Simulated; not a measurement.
Reactions of `O[SiH2]C(F)[TeH]`.

Isolated molecules relaxed with PBE0-D4/def2-TZVP; ΔE leaves out vibrations. CCSD(T)/CBS is the MP2 limit (def2-TZVPP, def2-QZVPP) plus CCSD(T) − MP2 in def2-TZVPP, frozen cores. This one scheme is used for every species. DFT in def2-TZVPP. Elements past krypton have def2 core potentials. For Ge, Se, Sn, Ta, Te outer-core shells are correlated without core-valence functions, which leaves a few kJ/mol of doubt a bond. Scalar relativity is left out up to krypton. One conformer a species, not always the lowest.

```tsv
reaction	B2PLYP (eV)	PBE0-D4 (eV)
`O[SiH2]C(F)[TeH]` + H₂Te → `O[SiH2][TeH]` + `FC[TeH]`	-0.73	-0.74
`O[SiH2]C(F)[TeH]` → `[CH]F` + `O[SiH2][TeH]`	2.99	3.21
`O[SiH2]C(F)[TeH]` + `[OH][GeH2][O][SiH3]` → `FC([SiH3])[TeH]` + `[OH][GeH]([OH])[O][SiH3]`	0.46	0.46
`O[SiH2]C(F)[TeH]` + NH₃ → `NC(F)[SiH2]O` + H₂Te	0.03	0.06
`O[SiH2]C(F)[TeH]` + `[OH][GeH2][O][SiH3]` → `O[SiH2][O][GeH2][OH]` + `FC([SiH3])[TeH]`	-0.18	-0.16
`O[SiH2]C(F)[TeH]` + H₂O → `OC(F)[TeH]` + silanol	0.39	0.45
`O[SiH2]C(F)[TeH]` + `[NH]=[Ta]([NH2])([NH2])[NH2]` → `N[SiH2]C(F)[TeH]` + `[NH]=[Ta]([NH2])([NH2])[OH]`	-0.24	-0.25
`O[SiH2]C(F)[TeH]` + `[SiH3][SnH3]` → `O[SiH2][SnH2][SiH3]` + `FC[TeH]`	-0.27	-0.31
`O[SiH2]C(F)[TeH]` + `N[SiH2][SeH]` → `[SeH][SiH2][TeH]` + `NC(F)[SiH2]O`	0.01	-0.08
`O[SiH2]C(F)[TeH]` + `[NH2][AlH2]` → `[NH2][AlH][SiH2]O` + `FC[TeH]`	0.05	-0.02
```

(1) Give the CCSD(T)/CBS values in the same order. (Estimate.)

Largest T1 diagnostic: 0.018, for `[NH]=[Ta]([NH2])([NH2])[OH]`.

Answers

(1) The calculation gave: -0.70, 3.04, 0.46, 0.17, -0.17, 0.56, -0.22, -0.26, 0.06, 0.09 eV.

Wall times of runs on species here (3 to 12 atoms): PBE0-D4/def2-TZVPP single point (23 runs), 0.2 to 7 s each on 2 to 4 threads, plus one NVIDIA H100 GPU for one of the runs; CCSD(T)/def2-TZVPP single point (23 runs), 0.3 s to 11 min each on 2 to 4 threads, plus one NVIDIA H100 GPU for 4 of the runs. They ran on various AMD EPYC, Arm Neoverse and Intel Xeon processors (where recorded). Some hosts and some GPUs were shared with other jobs. The program was a development build.
